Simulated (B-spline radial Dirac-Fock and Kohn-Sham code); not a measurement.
Method: ΔSCF Dirac-Fock with Breit, self-energy and vacuum polarisation, finite nucleus, configuration average. Computed with a radial finite-basis atomic code. Free atoms and ions in their tabulated ground configurations, energies from the vacuum level.

**Question.** Order these levels by binding energy, lowest first.
A. Cd⁵⁺ 3s
B. Sb³⁺ 3d3/2
C. Pb⁷⁺ 4p3/2
D. Zr⁺ 3s
E. Xe⁷⁺ 3d3/2
F. No⁵⁺ 5p3/2

**Answer.** F (375.6 eV), D (450.0 eV), B (577.8 eV), C (761.6 eV), E (787.5 eV), A (861.5 eV).
